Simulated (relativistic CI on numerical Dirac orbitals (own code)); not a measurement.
## One change at a time: Po⁸⁰⁺

Base calculation: Dirac-Coulomb-Breit CI, orbitals from a KLI potential per configuration, model QED, unscaled Slater integrals.

Configuration list (outside the closed core 1s2): 2s2, 2s.2p, 2p2, 2p.3s, 2p.3p, 2s.3s, 2s.3p, 2s.3d, 2s.4s, 2s.4p, 2s.4d, 2s.4f, 2s.5s, 2s.5p, 3s2, 2s.5d, 2s.5f, 2s.5g, 3s.3p, 3p2. Levels of other configurations are missing.

The lowest level and the first level of each name with at least 55 % of one term (blank where a level has no safe partner in the second run):

```
      Level  Base (eV)  Shift (eV)
   2s2 1S_0        0.0         0.0
2s.2p 3P°_0      219.6       -75.9
2s.2p 3P°_1      257.7      -114.0
   2p2 3P_0      607.4      -237.2
2s.2p 3P°_2     2883.4     -2739.8
2s.2p 1P°_1     2991.2     -2715.1
   2p2 3P_1     3218.5     -2848.3
   2p2 1D_2     3236.2            
   2p2 3P_2     5899.0            
   2p2 1S_0     5980.3     -5465.9
 2s.3s 3S_1    14822.9     -2100.5
 2s.3s 1S_0    14865.9     -2114.7
2s.3p 3P°_1    14922.4            
2s.3p 3P°_0    14923.4     -2128.5
2p.3s 3P°_0    15090.7     -2188.9
2p.3s 3P°_1    15093.5     -2191.8
 2p.3p 3D_1    15150.1            
 2p.3p 3P_0    15218.9     -2245.9
2s.3p 3P°_2    15712.1     -2917.2
2s.3p 1P°_1    15720.7            
 2s.3d 3D_1    15750.1     -2917.8
 2s.3d 3D_2    15755.8     -2923.4
```

At this charge energies of transitions that change n are usually good to better than 1 %, and those within a shell (Δn = 0) to a few per cent.

(1) One thing was changed in a second run, which moved the levels as shown. Which?
A. QED terms removed
B. non-relativistic limit
C. P86 correlation estimate
D. configuration mixing switched off
E. Breit term removed

Results:

(1) B. Non-relativistic limit. Without relativity the fine structure collapses and s electrons lose their extra binding.

LS names give the leading component of a level, which can be under half, so a name can repeat, a term be missing and a line seem to break the LS rules.

Of two timed runs behind this, the shorter took 0.27 s of wall time and the longer 1.2 s, on one thread (processor not recorded).
